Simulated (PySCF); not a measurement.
# Computed NMR parameters against published values

Molfile (atoms numbered from 1):
```
C6H12O
     RDKit          3D

 19 18  0  0  0  0  0  0  0  0999 V2000
    3.5001    0.2347   -0.0156 C   0  0  0  0  0  0  0  0  0  0  0  0
    2.8651   -0.7545    0.6242 C   0  0  0  0  0  0  0  0  0  0  0  0
    1.5442   -0.9457    0.7484 O   0  0  0  0  0  0  0  0  0  0  0  0
    0.6872   -0.0061    0.1453 C   0  0  0  0  0  0  0  0  0  0  0  0
   -0.7439   -0.4098    0.4155 C   0  0  0  0  0  0  0  0  0  0  0  0
   -1.7529    0.5445   -0.2065 C   0  0  0  0  0  0  0  0  0  0  0  0
   -3.1953    0.1550    0.0733 C   0  0  0  0  0  0  0  0  0  0  0  0
    2.9859    1.0415   -0.5396 H   0  0  0  0  0  0  0  0  0  0  0  0
    4.5904    0.2420   -0.0182 H   0  0  0  0  0  0  0  0  0  0  0  0
    3.4139   -1.5494    1.1391 H   0  0  0  0  0  0  0  0  0  0  0  0
    0.8847    0.0355   -0.9436 H   0  0  0  0  0  0  0  0  0  0  0  0
    0.8939    1.0038    0.5497 H   0  0  0  0  0  0  0  0  0  0  0  0
   -0.8993   -1.4318    0.0297 H   0  0  0  0  0  0  0  0  0  0  0  0
   -0.8953   -0.4655    1.5069 H   0  0  0  0  0  0  0  0  0  0  0  0
   -1.5673    1.5675    0.1666 H   0  0  0  0  0  0  0  0  0  0  0  0
   -1.5876    0.5901   -1.2977 H   0  0  0  0  0  0  0  0  0  0  0  0
   -3.9023    0.8586   -0.3914 H   0  0  0  0  0  0  0  0  0  0  0  0
   -3.4199   -0.8504   -0.3175 H   0  0  0  0  0  0  0  0  0  0  0  0
   -3.4018    0.1402    1.1555 H   0  0  0  0  0  0  0  0  0  0  0  0
  1  2  2  0
  2  3  1  0
  3  4  1  0
  4  5  1  0
  5  6  1  0
  6  7  1  0
  1  8  1  0
  1  9  1  0
  2 10  1  0
  4 11  1  0
  4 12  1  0
  5 13  1  0
  5 14  1  0
  6 15  1  0
  6 16  1  0
  7 17  1  0
  7 18  1  0
  7 19  1  0
M  END
```

Computed data (PySCF 2.14): σ from GIAO-PBE0/pcSseg-1, structure optimised with PBE0-D3(BJ)/def2-SVP. No relativistic terms, one conformer, equivalent nuclei averaged, in vacuum.

Reference values: measured (solution, not stated per compound (mostly CDCl3 or CCl4); Pretsch, Buehlmann, Badertscher, Structure Determination of Organic Compounds, 4th ed. (2009)).
```tsv
atoms	quantity	reference	computed	computed, scaled
H11/H12	δ 1H	3.68	3.29	3.34
H13/H14	δ 1H	1.61	1.57	1.70
H15/H16	δ 1H	1.39	1.12	1.28
H17/H18/H19	δ 1H	0.94	1.09	1.25
```

Computed shifts are σ(ref) − σ with the named reference compound (TMS for H and C) calculated as an isolated molecule at the same level. The measured values may be among those fitted. Empirical linear scaling, fitted to shifts measured mostly in CDCl3 for H and C (δ vs TMS): 1H: δ = 29.85 − 0.948σ (rms 0.21 ppm, 133 shifts). Occasional misses reach two or three times the rms, and more in compound classes unlike the fitted ones.

Q: How far are the unscaled 1H shifts from the references?

A: Mean signed difference -0.14 ppm, mean absolute 0.21 ppm over 4 comparisons; the largest is -0.39 ppm at H11/H12 (hydrogen on an sp3 CH2 bonded to O).

Cost: the PBE0/pcSseg-1 NMR shielding run behind this (19 atoms in its input) took 21 s (wall time) on one thread (processor not recorded).
